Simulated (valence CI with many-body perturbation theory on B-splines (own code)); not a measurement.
# Cn¹⁰⁷⁺: electric-dipole lines

Calculated by valence CI with perturbative core correlation (CI+MBPT): three valence electrons over a frozen Dirac-Fock core [He], a basis of 11 s, 11 p, 9 d, 7 f, 5 g, 2 h, 1 i functions for each j, with the one-electron correlation potential Σ1, the two-electron term Σ2, the three-electron term Σ3, Breit, model QED; selected CI, second order for the rest (own B-spline code, finite nucleus).

The last digits are not significant, and no measured levels were compared; by estimate large intervals hold to a few tenths of a per cent, small ones and those within an open d or f shell to about a per cent. The start configuration was taken from a lighter ion of the sequence.

Lines 201 to 250 of 296 in falling wavelength, among levels below 360940 × 10³ cm⁻¹, chosen from the strongest by gf and those to the six lowest levels. Wavelengths and rates use the calculated energies. Electric multipoles are in the length gauge, E1 and E2 with the static RPA response of the core. Weak lines are less certain than strong ones. Lines between different terms over intervals too small for the method are left out, as are lines whose strength nearly cancels. The highest levels of a list are the least certain.

Levels are named by their leading jj configuration (3d3/2^4 stands for four electrons in 3d with j = 3/2), which in mixed levels can hold well under half, so a name can repeat and another be missing. Letters in brackets count levels of one name in rising energy.

| λ vac (Å) | Upper | Lower | A (s⁻¹) | S (a.u.) with core polarisation | S without |
| --- | --- | --- | --- | --- | --- |
| 0.5202 | (2s 2p1/2 3d5/2) J=5/2 [a] | (2s 2p1/2 2p3/2) J=5/2 | 1.10e+14 | 4.59e-05 | 4.59e-05 |
| 0.5195 | (2s 2p1/2 3d5/2) J=7/2 | (2s 2p1/2 2p3/2) J=5/2 | 8.70e+15 | 4.82e-03 | 4.82e-03 |
| 0.5194 | (2s 2p1/2 3d5/2) J=5/2 [a] | (2s 2p1/2 2p3/2) J=3/2 [a] | 7.76e+15 | 3.22e-03 | 3.22e-03 |
| 0.5191 | (2s 2p1/2 3d5/2) J=5/2 [b] | (2s 2p1/2 2p3/2) J=5/2 | 1.25e+15 | 5.17e-04 | 5.17e-04 |
| 0.5189 | (2s 2p1/2 3d5/2) J=3/2 | (2s 2p1/2 2p3/2) J=5/2 | 8.33e+13 | 2.30e-05 | 2.30e-05 |
| 0.5187 | (2s^2 3d5/2) J=5/2 | (2s^2 2p3/2) J=3/2 | 8.77e+15 | 3.63e-03 | 3.63e-03 |
| 0.5184 | (2s 2p1/2 3d5/2) J=5/2 [b] | (2s 2p1/2 2p3/2) J=3/2 [a] | 5.88e+14 | 2.43e-04 | 2.43e-04 |
| 0.5182 | (2s 2p1/2 3d5/2) J=3/2 | (2s 2p1/2 2p3/2) J=3/2 [a] | 5.68e+14 | 1.56e-04 | 1.56e-04 |
| 0.4172 | (2s 2p1/2 4s) J=1/2 [a] | (2s 2p1/2 2p3/2) J=3/2 [b] | 1.05e+14 | 7.56e-06 | 7.56e-06 |
| 0.4167 | (2s 2p1/2 4s) J=3/2 | (2s 2p1/2 2p3/2) J=3/2 [b] | 1.16e+14 | 1.65e-05 | 1.65e-05 |
| 0.4165 | (2s 2p1/2 4s) J=1/2 [b] | (2s 2p1/2 2p3/2) J=3/2 [b] | 4.02e+14 | 2.87e-05 | 2.86e-05 |
| 0.4146 | (2s 2p1/2 4s) J=1/2 [a] | (2s 2p1/2 2p3/2) J=3/2 [a] | 6.63e+14 | 4.67e-05 | 4.66e-05 |
| 0.4146 | (2s 2p1/2 4s) J=3/2 | (2s 2p1/2 2p3/2) J=5/2 | 6.00e+14 | 8.44e-05 | 8.43e-05 |
| 0.4142 | (2s^2 4s) J=1/2 | (2s^2 2p3/2) J=3/2 | 7.93e+14 | 5.56e-05 | 5.56e-05 |
| 0.4141 | (2s 2p1/2 4s) J=3/2 | (2s 2p1/2 2p3/2) J=3/2 [a] | 5.34e+13 | 7.48e-06 | 7.47e-06 |
| 0.4023 | (2s 2p1/2 3s) J=1/2 [a] | (2s 2p1/2^2) J=1/2 | 1.97e+14 | 1.26e-05 | 1.26e-05 |
| 0.4019 | (2s 2p1/2 3s) J=3/2 | (2s 2p1/2^2) J=1/2 | 3.87e+14 | 4.96e-05 | 4.95e-05 |
| 0.4008 | (2s 2p1/2 3s) J=1/2 [b] | (2s 2p1/2^2) J=1/2 | 1.46e+14 | 9.31e-06 | 9.28e-06 |
| 0.3996 | (2s 2p3/2 3s) J=5/2 | (2s 2p1/2 2p3/2) J=5/2 | 3.05e+14 | 5.76e-05 | 5.75e-05 |
| 0.3996 | (2s^2 4p3/2) J=3/2 | (2s 2p1/2 2p3/2) J=5/2 | 3.72e+13 | 4.68e-06 | 4.67e-06 |
| 0.3996 | (2s^2 3s) J=1/2 | (2s^2 2p1/2) J=1/2 | 4.06e+14 | 2.55e-05 | 2.55e-05 |
| 0.3992 | (2s 2p3/2 3s) J=1/2 | (2s 2p1/2 2p3/2) J=3/2 [b] | 5.22e+14 | 3.28e-05 | 3.27e-05 |
| 0.3992 | (2s 2p3/2 3s) J=5/2 | (2s 2p1/2 2p3/2) J=3/2 [a] | 2.84e+14 | 5.35e-05 | 5.34e-05 |
| 0.3989 | (2s 2p3/2 3s) J=3/2 [b] | (2s 2p1/2 2p3/2) J=3/2 [b] | 2.03e+14 | 2.54e-05 | 2.53e-05 |
| 0.3987 | (2s 2p3/2 3s) J=3/2 [a] | (2s 2p1/2 2p3/2) J=5/2 | 2.89e+14 | 3.62e-05 | 3.61e-05 |
| 0.3983 | (2s 2p3/2 3s) J=3/2 [a] | (2s 2p1/2 2p3/2) J=3/2 [a] | 6.47e+13 | 8.07e-06 | 8.05e-06 |
| 0.3975 | (2s 2p1/2 4d3/2) J=3/2 [a] | (2s 2p1/2 2p3/2) J=3/2 [b] | 1.44e+14 | 1.78e-05 | 1.78e-05 |
| 0.3969 | (2s 2p1/2 4d3/2) J=3/2 [b] | (2s 2p1/2 2p3/2) J=3/2 [b] | 1.39e+14 | 1.72e-05 | 1.72e-05 |
| 0.3969 | (2s 2p1/2 4d3/2) J=1/2 | (2s 2p1/2 2p3/2) J=3/2 [b] | 1.26e+14 | 7.80e-06 | 7.81e-06 |
| 0.3951 | (2s^2 4f5/2) J=5/2 | (2s 2p1/2 2p3/2) J=5/2 | 2.05e+14 | 3.75e-05 | 3.75e-05 |
| 0.3951 | (2s 2p1/2 4d3/2) J=3/2 [a] | (2s 2p1/2 2p3/2) J=3/2 [a] | 3.09e+14 | 3.77e-05 | 3.77e-05 |
| 0.3950 | (2s 2p1/2 4d3/2) J=5/2 | (2s 2p1/2 2p3/2) J=5/2 | 2.39e+14 | 4.36e-05 | 4.36e-05 |
| 0.3950 | (2s 2p1/2 4d3/2) J=3/2 [b] | (2s 2p1/2 2p3/2) J=5/2 | 1.10e+14 | 1.34e-05 | 1.34e-05 |
| 0.3946 | (2s^2 4d3/2) J=3/2 | (2s^2 2p3/2) J=3/2 | 5.14e+14 | 6.23e-05 | 6.23e-05 |
| 0.3945 | (2s 2p1/2 4d3/2) J=3/2 [b] | (2s 2p1/2 2p3/2) J=3/2 [a] | 1.33e+14 | 1.62e-05 | 1.62e-05 |
| 0.3945 | (2s 2p1/2 4d3/2) J=1/2 | (2s 2p1/2 2p3/2) J=3/2 [a] | 7.63e+13 | 4.62e-06 | 4.62e-06 |
| 0.3944 | (2s 2p1/2 3p1/2) J=1/2 [a] | (2s^2 2p1/2) J=1/2 | 1.45e+15 | 8.78e-05 | 8.78e-05 |
| 0.3943 | (2p1/2 2p3/2 3p1/2) J=1/2 | (2s 2p1/2 2p3/2) J=3/2 [b] | 5.39e+14 | 3.26e-05 | 3.26e-05 |
| 0.3942 | (2p1/2 2p3/2 3p1/2) J=5/2 | (2s 2p1/2 2p3/2) J=3/2 [b] | 2.58e+15 | 4.67e-04 | 4.67e-04 |
| 0.3940 | (2s 2p1/2 3p1/2) J=3/2 | (2s^2 2p1/2) J=1/2 | 3.93e+15 | 4.75e-04 | 4.75e-04 |
| 0.3937 | (2s 2p1/2 4d5/2) J=5/2 [a] | (2s 2p1/2 2p3/2) J=3/2 [b] | 6.56e+14 | 1.19e-04 | 1.19e-04 |
| 0.3935 | (2p1/2^2 3p1/2) J=1/2 | (2s 2p1/2^2) J=1/2 | 5.91e+15 | 3.56e-04 | 3.56e-04 |
| 0.3932 | (2s 2p1/2 4d5/2) J=3/2 | (2s 2p1/2 2p3/2) J=1/2 | 2.21e+15 | 2.65e-04 | 2.65e-04 |
| 0.3932 | (2s 2p3/2 3p1/2) J=5/2 | (2s^2 2p3/2) J=3/2 | 3.68e+15 | 6.62e-04 | 6.61e-04 |
| 0.3932 | (2s 2p1/2 4d5/2) J=5/2 [b] | (2s 2p1/2 2p3/2) J=3/2 [b] | 2.10e+15 | 3.79e-04 | 3.79e-04 |
| 0.3931 | (2s 2p1/2 4d5/2) J=3/2 | (2s 2p1/2 2p3/2) J=3/2 [b] | 4.86e+14 | 5.83e-05 | 5.83e-05 |
| 0.3931 | (2p1/2^2 4d5/2) J=5/2 | (2p1/2^2 2p3/2) J=3/2 | 2.79e+15 | 5.02e-04 | 5.02e-04 |
| 0.3931 | (2s 2p3/2 3p1/2) J=3/2 [a] | (2s^2 2p3/2) J=3/2 | 1.48e+15 | 1.77e-04 | 1.77e-04 |
| 0.3926 | (2p1/2 2p3/2 3p1/2) J=3/2 [b] | (2s 2p1/2 2p3/2) J=3/2 [b] | 1.35e+15 | 1.62e-04 | 1.62e-04 |
| 0.3924 | (2s 2p1/2 3p1/2) J=1/2 [b] | (2s^2 2p1/2) J=1/2 | 2.47e+15 | 1.47e-04 | 1.47e-04 |

Time and hardware: the calculation behind this took 3.2 min (wall time) on one thread of Intel Xeon Platinum 8259CL (Skylake/Cascade Lake). The host was shared, so the time is rough.
